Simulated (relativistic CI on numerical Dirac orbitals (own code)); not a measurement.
## Forbidden transitions in Ra19+

Method of calculation: Dirac-Coulomb-Breit CI, separate exchange-only KLI orbitals for each configuration, QED by a radiative potential, unscaled Slater integrals (own radial code, finite nucleus).

Configuration list (outside the closed core [Kr] 4d10 4f14): 5s2.5p6.5d, 5s2.5p6.5f, 5s2.5p5.5d2, 5s2.5p6.6s, 5s.5p6.5d2, 5s2.5p6.5g, 5s2.5p5.5d.5f, 5s2.5p6.6p, 5s2.5p6.6d, 5s.5p6.5d.5f, 5s2.5p5.5d.5g, 5s2.5p5.5d.6s, 5s2.5p6.7s, 5p6.5d3, 5p5.5d4, 5p5.5d3.5f. Double excitations out of closed p, d and f shells are left out; levels of such configurations are missing from the list, as are those of other unlisted configurations, and high levels can miss mixing partners. These lack a partner that the ground configuration has and come out too high: 5s2.5p5.5d.5g, 5s2.5p5.5d.6s.

| λ vac (nm) | Lower | Upper | Type | A (s⁻¹) | log gf |
| --- | --- | --- | --- | --- | --- |
| 11.972 | 5s2.5p5.5d2 4D°_5/2 [7] | 5s2.5p5.5d.6s 4F°_9/2 [66] | E2 | 1.45e+06 | -4.51 |
| 12.170 | 5s2.5p5.5d2 4G°_9/2 [9] | 5s2.5p5.5d.6s 4F°_9/2 [66] | E2 | 2.62e+06 | -4.24 |
| 12.173 | 5s2.5p5.5d2 4D°_7/2 [10] | 5s2.5p5.5d.6s 4F°_9/2 [66] | E2 | 2.52e+06 | -4.25 |
| 12.212 | 5s2.5p6.5d 2D_3/2 [1] | 5s2.5p6.6s 2S_1/2 [21] | E2 | 8.43e+06 | -4.42 |
| 12.348 | 5s2.5p5.5d2 4P°_5/2 [12] | 5s2.5p5.5d.6s 4F°_9/2 [66] | E2 | 7.85e+05 | -4.75 |
| 12.410 | 5s2.5p5.5d2 4G°_11/2 [13] | 5s2.5p5.5d.6s 4F°_9/2 [66] | E2 | 3.82e+06 | -4.05 |
| 13.211 | 5s2.5p6.5d 2D_5/2 [2] | 5s2.5p6.6s 2S_1/2 [21] | E2 | 9.64e+06 | -4.30 |
| 13.229 | 5s2.5p5.5d2 2H°_11/2 [20] | 5s2.5p5.5d.6s 4F°_9/2 [66] | E2 | 2.80e+06 | -4.13 |
| 13.454 | 5s2.5p5.5d2 2F°_7/2 [24] | 5s2.5p5.5d.6s 4F°_9/2 [66] | E2 | 4.72e+05 | -4.89 |
| 13.629 | 5s2.5p5.5d2 2G°_9/2 [25] | 5s2.5p5.5d.6s 4F°_9/2 [66] | E2 | 4.25e+05 | -4.93 |
| 25.368 | 5s2.5p5.5d2 2H°_11/2 [20] | 5s2.5p5.5d2 2G°_9/2 [46] | E2 | 3.03e+04 | -5.53 |
| 25.368 | 5s2.5p5.5d2 2H°_11/2 [20] | 5s2.5p5.5d2 2G°_9/2 [46] | M1 | 5.48e+05 | -4.28 |
| 26.119 | 5s2.5p5.5d2 4G°_11/2 [13] | 5s2.5p5.5d2 2H°_9/2 [41] | E2 | 2.53e+04 | -5.59 |
| 26.119 | 5s2.5p5.5d2 4G°_11/2 [13] | 5s2.5p5.5d2 2H°_9/2 [41] | M1 | 5.24e+05 | -4.27 |
| 26.625 | 5s2.5p5.5d2 2G°_7/2 [14] | 5s2.5p5.5d2 2H°_9/2 [41] | M1 | 3.59e+04 | -5.42 |
| 26.880 | 5s2.5p5.5d2 2G°_9/2 [25] | 5s2.5p5.5d2 2G°_9/2 [46] | E2 | 3.12e+04 | -5.47 |
| 26.880 | 5s2.5p5.5d2 2G°_9/2 [25] | 5s2.5p5.5d2 2G°_9/2 [46] | M1 | 2.54e+05 | -4.56 |
| 27.920 | 5s2.5p5.5d2 2F°_7/2 [16] | 5s2.5p5.5d2 2H°_9/2 [41] | M1 | 4.06e+04 | -5.32 |
| 28.802 | 5s2.5p5.5d2 2G°_9/2 [19] | 5s2.5p5.5d2 2H°_9/2 [41] | M1 | 2.16e+05 | -4.57 |
| 30.204 | 5s2.5p5.5d2 2F°_7/2 [28] | 5s2.5p5.5d2 2G°_9/2 [46] | M1 | 4.78e+04 | -5.18 |

Terms are leading LS components. Brackets give the number of a level in order of energy, since labels repeat. The list gives strong lines, with weight on those to low levels, among the lowest 200 of 1746 levels, so that lines to higher ones, which can be the strongest, are missing. Levels whose partners in the same complex of configurations lie outside the list can be far off, and so can their lines. Rates are taken at the computed energies, electric ones in the length gauge.

At this charge energies of transitions that change n are usually good to better than 1 %, and those within a shell (Δn = 0) to a few per cent.

LS names give the leading component of a level, which can be under half, so a name can repeat, a term be missing and a line seem to break the LS rules.

Timing: the run behind this took 2.9 s (wall time) on one thread of Intel Xeon Platinum 8375C (Ice Lake). The host was shared with other jobs, which can slow a run.
